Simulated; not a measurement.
Saddle point of C$_{2}$H$_{3}$AlCl$_{2}$, singlet (AlHCl₂ ([Cl][AlH][Cl]) + C₂H₂ (C#C) → C₂H₃AlCl₂ ([CH2][CH][Al]([Cl])[Cl]); bonds formed: Al1–C5, H2–C6; bonds broken: Al1–H2), PBE0-D4/def2-TZVP structure:

| atom | x (Å) | y (Å) | z (Å) |
| --- | --- | --- | --- |
| Al1 | -0.9274 | 0.1529 | -0.3089 |
| H2 | -0.7799 | -1.2525 | 0.5004 |
| Cl3 | -1.2484 | -0.0805 | -2.3725 |
| Cl4 | -2.0012 | 1.6290 | 0.7324 |
| C5 | 1.1102 | 0.4564 | 0.0185 |
| C6 | 0.9612 | -0.6358 | 0.5826 |
| H7 | 1.7424 | 1.2719 | -0.2764 |
| H8 | 1.1430 | -1.5412 | 1.1239 |

Energies are electronic, without zero-point energy. Barriers and step energies count from the start structure reached by relaxing down the imaginary mode; all methods use the PBE0-D4 structures, on which another method's saddle can fall below an end. Basis: def2-TZVPP, with def2-QZVPP for the basis limit; cores frozen in the correlated methods. B3LYP uses VWN-RPA correlation. Extrapolation: Hartree–Fock as exp(−7.88 √X), correlation as X^−2.97.

| method | barrier (kJ/mol) | step energy (kJ/mol) |
| --- | --- | --- |
| SPW92 | 29.9 | -179.0 |
| PBE-D4 | 43.0 | -170.3 |
| BLYP-D4 | 55.8 | -160.4 |
| r2SCAN-D4 | 46.3 | -168.9 |
| B97M-V | 52.2 | -166.3 |
| PBE0-D4 | ? | -175.4 |
| B3LYP-D4 | 60.7 | -166.2 |
| r2SCAN0-D4 | 53.2 | -173.3 |
| BHLYP-D4 | 70.1 | -171.1 |
| CAM-B3LYP-D4 | 65.0 | -167.6 |
| wB97X-V | 65.3 | -166.3 |
| wB97M-V | ? | -159.2 |
| B2PLYP | ? | -163.0 |
| PBE-QIDH | 63.5 | -171.0 |
| RPA on PBE | 66.9 | -160.9 |
| HF | 92.7 | -163.6 |
| MP2 | 80.2 | -154.8 |
| CCSD | 76.3 | -161.7 |
| CCSD(T) | 71.9 | -159.9 |

(1) Fill in the withheld barriers. (Judge from chemistry; the value comes from the calculation.)

The T1 diagnostic stays at or below 0.016.

Results:

(1) Computed: PBE0-D4 50.9; wB97M-V 66.7; B2PLYP 67.4 kJ/mol. Each is the energy of the saddle less that of the start structure, by the same method.

For comparison, the barrier by CCSD(T) at an estimated basis limit (MP2 extrapolated from triple and quadruple zeta, plus CCSD(T) − MP2 in triple zeta) is 72.1 kJ/mol.

Labels in which every atom is bracketed show which atoms are joined, not bond orders.

For scale, one of the runs: CCSD(T)/def2-TZVPP, 230 basis functions, launched by `dft run in.yaml --threads 4 --pin off --events-out ev --progress --plain --max-ram 9574MiB`. The run took 76 s on 4 CPU threads of an Arm Neoverse V2 (shared host), with 3.6 GiB of host memory at its peak.
